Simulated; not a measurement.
Series: Lindqvist polyoxometalates. Isolated molecules, 0 K electronic values unless said otherwise. Each species was relaxed from one start; no search for lower structures was made at this level. Multiplicities of some members were assumed. In the def2 sets, heavy atoms carry core potentials.

The HOMO from two functionals at the same geometries (PBE-D3(BJ)/def2-SVP), both: PBE-D3(BJ)/def2-SVP and B3LYP-D3(BJ)/def2-SVP. B3LYP has the VWN-RPA correlation part, as in Gaussian.

```json
[
 {"species": "[W6O19]2-", "PBE-D3(BJ)/def2-SVP (eV)": "-1.07"},
 {"species": "[ReW5O19]-", "PBE-D3(BJ)/def2-SVP (eV)": "-4.90"},
 {"species": "[(CH3O)NbW5O18]2-", "PBE-D3(BJ)/def2-SVP (eV)": "-0.74"},
 {"species": "[(CH3O)TaW5O18]2-", "PBE-D3(BJ)/def2-SVP (eV)": "-0.72"}
]
```

Problem. What does B3LYP-D3(BJ)/def2-SVP give for each?

Solution. 
- [W6O19]2-: -2.32
- [ReW5O19]-: -6.14
- [(CH3O)NbW5O18]2-: -1.99
- [(CH3O)TaW5O18]2-: -1.97
Over these rows, drawn at random from the members with no instability flagged (it was tested for open shells, ions and some series alone), PBE minus B3LYP-D3(BJ): mean +1.25 eV, from +1.24 eV to +1.25 eV.
